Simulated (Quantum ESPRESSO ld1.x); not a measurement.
Results of a calculation; reference values are marked as such.
Ionisation ladder of radon, from Rn10+ to Rn18+. Each ion is in the ground configuration listed by NIST, and IE = E(next ion) - E(this ion). Code: ld1.x of Quantum ESPRESSO 7.5. Model: scalar-relativistic Kohn-Sham, revPBE, spin-unpolarised, spherical densities, point nucleus.

| species | configuration | E (hartree) | IE, Delta-SCF (eV) | -e(HOMO) (eV) | HOMO | <r> HOMO (bohr) | IE, NIST (eV) | kind | error (eV) |
|---|---|---|---|---|---|---|---|---|---|
| Rn10+ | [Xe] 4f14 5d8 | -23529.762 | 199.45 | 188.66 | 5d | 1.00 | 195 | theory | +4.4 |
| Rn11+ | [Xe] 4f14 5d7 | -23522.433 | 221.57 | 210.53 | 5d | 0.985 | 218 | theory | +3.6 |
| Rn12+ | [Xe] 4f14 5d6 | -23514.290 | 244.20 | 232.92 | 5d | 0.970 | 240 | theory | +4.2 |
| Rn13+ | [Xe] 4f14 5d5 | -23505.316 | 267.32 | 255.82 | 5d | 0.955 | 264 | theory | +3.3 |
| Rn14+ | [Xe] 4f14 5d4 | -23495.492 | 290.91 | 279.19 | 5d | 0.942 | 293 | theory | -2.1 |
| Rn15+ | [Xe] 4f14 5d3 | -23484.801 | 314.93 | 303.01 | 5d | 0.929 | 317 | theory | -2.1 |
| Rn16+ | [Xe] 4f14 5d2 | -23473.227 | 339.38 | 327.26 | 5d | 0.916 | 342 | theory | -2.6 |
| Rn17+ | [Xe] 4f14 5d1 | -23460.755 | 364.23 | 351.92 | 5d | 0.904 | 367 | theory | -2.8 |
| Rn18+ | [Xe] 4f14 | -23447.370 | 486.80 | 473.08 | 5p | 0.800 | 488 | theory | -1.2 |

Reference values: NIST Atomic Spectra Database (exp. = measured, semi-emp. = semi-empirical, theory = theoretical value adopted there). The ionisation energy per charge of the ion left behind rises most, in proportion, at Rn18+ ([Xe] 4f14), from 20.235 to 25.621 eV. Spin polarisation and multiplet splitting are left out, so open shells lie too high by an amount that depends on their filling. Spin-orbit splitting is averaged out at the scalar-relativistic level.

Beside tabulated values, note that spin-unpolarised runs miss the spin-polarisation part of the exchange energy of open shells, and scalar-relativistic runs lack spin-orbit coupling.

Run times: 10 timed runs behind this took 0.72 to 0.85 s of wall time each (median 0.78 s), on one thread (processor not recorded).
